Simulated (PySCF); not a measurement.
Choosing a molecule for a target property.

Species are written as SMILES; each is one conformer at its optimised geometry, gas phase, non-relativistic unless stated. Electronic properties by PySCF.

Dipoles, sizes and rotational constants follow the conformer. The torsions of the flexible species, by atom-mapped SMILES:
- `[CH2:1]=[C:2]([CH3:3])[c:4]1[cH:5][cH:6][c:7]([O:8][CH3:9])[cH:10][cH:11]1`: C1–C2–C4–C5 34°, C6–C7–O8–C9 1°
- `[CH3:1][S:2][SiH2:3][Si@@H:4]([CH:5]=[O:6])[SiH2:7][SiH3:8]`: C1–S2–Si3–Si4 174°, S2–Si3–Si4–C5 -169°, Si3–Si4–C5–O6 67°, Si3–Si4–Si7–Si8 -53°
- `[N:1]#[C:2][S:3][c:4]1[cH:5][cH:6][cH:7][cH:8][cH:9]1`: C2–S3–C4–C5 -94°
- `[CH3:1][c:2]1[cH:3][c:4]([CH3:5])[c:6]([CH:7]=[O:8])[c:9]([CH3:10])[cH:11]1`: C4–C6–C7–O8 180°

Question: Wanted: smallest rotational constant between 0.46 GHz and 0.7 GHz (GFN2-xTB) and HOMO energy below -6.5 eV (PBE0/pcSseg-1), at GFN2-xTB geometries. Which candidate meets both?
A. `c1c(ccc(OC)c1)C(=C)C`
B. `CC1=CC(C)=C(C=O)C(C)=C1`
C. `CS[SiH2][Si@@H](C=O)[SiH2][SiH3]`
D. `N#CSc1ccccc1`

Answer: B. Computed values:
```
                         species  smallest rotational constant  HOMO energy
CS[SiH2][Si@@H](C=O)[SiH2][SiH3]                     0.415 GHz     -6.84 eV
            c1c(ccc(OC)c1)C(=C)C                     0.502 GHz     -6.08 eV
         CC1=CC(C)=C(C=O)C(C)=C1                     0.607 GHz     -7.09 eV
                    N#CSc1ccccc1                     0.885 GHz     -7.78 eV
```

Run times: 4 timed runs behind this (PBE0/pcSseg-1 NMR shielding; inputs of 14 to 23 atoms) took 30 s to 1.9 min of wall time each, on one thread of Arm Neoverse N1 or Arm Neoverse V2 (where recorded). Some hosts were shared, so the times are rough.
